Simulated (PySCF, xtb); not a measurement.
C₂H₇ClGe, SMILES C[CH2][GeH2][Cl]. The values are those of a single conformer.

Harmonic wavenumbers (cm⁻¹) from xtb with GFN2-xTB at its own minimum, in rising order: 53, 122, 207, 247, 373, 419, 541, 606, 657, 737, 819, 964, 1005, 1065, 1228, 1251, 1414, 1456, 1497, 1500, 1852, 1915, 2955, 2975, 3011, 3014, 3022.

Question: What does PBE-D3(BJ)/def2-SVP run with PySCF give at its own minimum? (Estimate from the structure and the level; the computed values follow.)

Answer: 69, 130, 217, 260, 400, 460, 563, 619, 676, 754, 836, 941, 957, 1034, 1194, 1206, 1345, 1381, 1423, 1428, 2071, 2086, 2968, 2979, 3036, 3053, 3064. Paired by order, the mean absolute difference is 44 cm⁻¹ and the zero-point energies are 49.9 and 50.2 kcal/mol.
